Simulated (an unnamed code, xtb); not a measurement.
Species: sum formula BSiH$_{3}$F$_{2}$, charge 0, multiplicity 1. SMILES: FB(F)[SiH3]

Atoms: F1, B2, F3, Si4, H5, H6, H7. Bonds: F1-B2, B2-F3, B2-Si4, Si4-H5, Si4-H6, Si4-H7.

Optimised bond lengths (Å) and angles (degrees) at several levels: GFN-FF with xtb; HF/def2-TZVP with the unnamed code; PBE/def2-TZVP with the unnamed code; r2SCAN/def2-TZVP with the unnamed code; PBE0/def2-TZVP with the unnamed code; wB97X-V/def2-TZVP with the unnamed code; MP2/def2-TZVP with the unnamed code.

| coordinate | GFN-FF | HF/def2-TZVP | PBE/def2-TZVP | r2SCAN/def2-TZVP | PBE0/def2-TZVP | wB97X-V/def2-TZVP | MP2/def2-TZVP |
|---|---|---|---|---|---|---|---|
| F1-B2 | 1.335 | 1.306 | 1.333 | 1.323 | 1.319 | 1.326 | 1.325 |
| B2-F3 | 1.335 | 1.307 | 1.334 | 1.325 | 1.320 | 1.327 | 1.326 |
| B2-Si4 | 1.998 | 2.054 | 2.039 | 2.032 | 2.035 | 2.037 | 2.038 |
| Si4-H5 | 1.454 | 1.477 | 1.496 | 1.486 | 1.487 | 1.484 | 1.479 |
| Si4-H6 | 1.454 | 1.475 | 1.493 | 1.483 | 1.484 | 1.482 | 1.477 |
| Si4-H7 | 1.453 | 1.477 | 1.496 | 1.486 | 1.487 | 1.485 | 1.479 |
| F1-B2-F3 | 123.0 | 115.9 | 116.3 | 116.1 | 116.2 | 116.0 | 116.3 |
| F1-B2-Si4 | 118.5 | 122.9 | 122.7 | 122.9 | 122.8 | 122.9 | 122.8 |
| F3-B2-Si4 | 118.5 | 121.2 | 121.0 | 121.0 | 121.0 | 121.1 | 121.0 |
| B2-Si4-H5 | 121.3 | 109.2 | 109.2 | 109.2 | 109.2 | 109.1 | 109.0 |
| B2-Si4-H6 | 122.4 | 110.7 | 111.4 | 111.4 | 111.1 | 110.8 | 110.8 |
